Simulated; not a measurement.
Reactions of BH3OS2 (`OB(S)S`).

Gas-phase electronic energies from the program, PBE0-D4/def2-TZVP geometries. CBS: MP2 limit from def2 TZ/QZ plus the TZ coupled-cluster correction, frozen cores. Small cases extrapolate CCSD(T) itself. Functionals use def2-TZVPP. B3LYP here is the variant with VWN-RPA as its local correlation; programs differ in this. Open shells (•) are unrestricted, without spin–orbit coupling. Spin–orbit coupling would lower the free atoms: a little for B, O, S. Bonds to Br, Mg are less sure, by a few kJ/mol each and by 10 to 20 or more in all where they break to atoms, as the def2 sets lack core-valence functions. Scalar relativity is left out up to krypton. One conformer a species, not always the lowest.

```csv
reaction,CCSD(T)/CBS(def2) (kJ/mol)
`OB(S)S` + HCl → `OB(S)Cl` + H₂S,-25
`OB(S)S` + `O=CO` → `O=COB(O)S` + H₂S,-44
`OB(S)S` + HBr → `SB(S)Br` + H₂O,?
`OB(S)S` → B• + 3 H• + O• + 2 S•,2533
`OB(S)S` + `C[O][Mg][OH]` → `COB(S)S` + `[OH][Mg][OH]`,-12
`OB(S)S` + NH₃ → `NB(S)S` + H₂O,13
`OB(S)S` + H₂O → `OB(O)S` + H₂S,-54
`OB(S)S` + H–F → `FB(S)S` + H₂O,-9
`OB(S)S` + `O[SiH2]C([SiH3])Cl` → `SB(S)Cl` + `O[SiH2]C(O)[SiH3]`,?
`OB(S)S` + `N[SiH](O)[SiH2][SiH3]` → `OB(S)[SiH2][SiH3]` + `N[SiH](O)S`,?
```

Question: Fill in the missing values. (Estimate.)

Answer: Computed: `OB(S)S` + HBr → `SB(S)Br` + H₂O: +32.7 kJ/mol; `OB(S)S` + `O[SiH2]C([SiH3])Cl` → `SB(S)Cl` + `O[SiH2]C(O)[SiH3]`: +84.0 kJ/mol; `OB(S)S` + `N[SiH](O)[SiH2][SiH3]` → `OB(S)[SiH2][SiH3]` + `N[SiH](O)S`: +0.7 kJ/mol.

Largest T1 diagnostic: 0.016, for `O=CO`.

Extrapolated directly: `OB(S)S` → B• + 3 H• + O• + 2 S•; `OB(S)S` + NH₃ → `NB(S)S` + H₂O.

Wall-clock times of runs on species here (2 to 14 atoms): PBE0-D4/def2-TZVPP single point (23 runs), 0.15 to 4.5 s each on 2 to 4 threads, plus one NVIDIA H100 GPU for one of the runs; PBE0-D4/def2-TZVP vibrational analysis (17 runs), 0.8 s to 2.4 min each on 2 to 4 threads. They ran on various AMD EPYC, Arm Neoverse and Intel Xeon processors (where recorded). Some hosts and some GPUs were shared with other jobs. The program was a development build.
